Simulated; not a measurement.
Valence configurations of Cm2+ (all share [Rn]). All-electron calculation, Dirac Kohn-Sham, PBE, spin-unpolarised, spherical densities, point nucleus; open shells are shared between the two j in proportion to 2j + 1. Program: a radial shooting solver on a logarithmic mesh with Libxc functionals. Energies are relative to 5f8; eigenvalues in eV.

valence,E (eV),e(5f5/2),e(5f7/2),e(6d3/2),e(6d5/2),e(7p1/2)
5f8,0.000,-17.429,-16.113,-,-,-
5f7.5 6d0.5,2.041,-19.299,-17.938,-14.306,-13.545,-
5f7 7s1,3.460,-22.837,-21.425,-,-,-
5f7 6d1,4.686,-21.237,-19.832,-15.006,-14.189,-
5f6.5 6d1.5,7.970,-23.233,-21.783,-15.700,-14.826,-
5f7 7p1,8.904,-24.242,-22.825,-,-,-13.133
5f6 7s2,10.907,-28.784,-27.274,-,-,-
5f6 6d2,11.924,-25.277,-23.783,-16.388,-15.455,-

NIST lists [Rn] 5f8 as the ground configuration; this level of theory agrees among the configurations tried. The energies are those of spherical spin-averaged densities, not of single terms.

Run times: 8 timed runs behind this needed 0.3 to 0.34 s of wall time each (median 0.32 s), on one thread (processor not recorded).
